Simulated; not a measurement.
Family: mixed sandwiches, spin qubits among them. Gas-phase values, no solvent. Each species was relaxed from one start; no search for lower structures was made at this level. Multiplicities of some members were assumed. In the def2 sets, heavy atoms carry core potentials.

Level of theory: PBE-D3(BJ)/def2-TZVP // r2SCAN-D4/def2-SVP. All candidates: neutral, multiplicity 1.

```
Item              Value
-------------  --------
HOMO–LUMO gap   3.56 eV
HOMO           -4.93 eV
LUMO           -1.37 eV
```

Identify which member has these values.
A. CpTi(C7H7) (troticene)
B. CpY(cot)
C. CpCo(C4H4)
D. CpSc(cot)

B, CpY(cot). The others give CpCo(C4H4): 3.13 eV, -4.59 eV, -1.46 eV; CpTi(C7H7) (troticene): 1.68 eV, -4.43 eV, -2.75 eV; CpSc(cot): 3.21 eV, -4.99 eV, -1.78 eV
